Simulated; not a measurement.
Ionisation ladder of caesium, from Cs XIV to Cs XVII. Each ion is in the ground configuration listed by NIST, and IE = E(next ion) - E(this ion). Calculated with a radial shooting solver on a logarithmic mesh with Libxc functionals: scalar-relativistic Kohn-Sham, LDA (Slater exchange, Perdew-Wang correlation), spin-polarised, spherical densities, point nucleus; open shells are filled with parallel spins first (spin-orbit coupling, left out, can overturn this in heavy ions).

| species | configuration | E (hartree) | IE, Delta-SCF (eV) | <r> HOMO (bohr) | IE, NIST (eV) | kind | error (eV) |
|---|---|---|---|---|---|---|---|
| Cs XIV | [Kr] 4d6 | -7723.6581 | 318.24 | 0.757 | 316 | theory | +2.2 |
| Cs XV | [Kr] 4d5 | -7711.9628 | 353.97 | 0.742 | 352 | theory | +2.0 |
| Cs XVI | [Kr] 4d4 | -7698.9548 | 383.75 | 0.731 | 382 | theory | +1.7 |
| Cs XVII | [Kr] 4d3 | -7684.8523 | 414.11 | 0.720 | 413 | theory | +1.1 |

Reference values: NIST Atomic Spectra Database (exp. = measured, semi-emp. = semi-empirical, theory = theoretical value adopted there). The ionisation energy per charge of the ion left behind rises most, in proportion, at Cs XV ([Kr] 4d5), from 22.732 to 23.598 eV. Open shells are spherical and high-spin; term and fine-structure splittings are not resolved. Spin-orbit splitting is averaged out at the scalar-relativistic level.

Timing: 5 timed runs behind this took 0.24 to 4.8 s of wall time each (median 0.24 s), on one thread (processor not recorded).
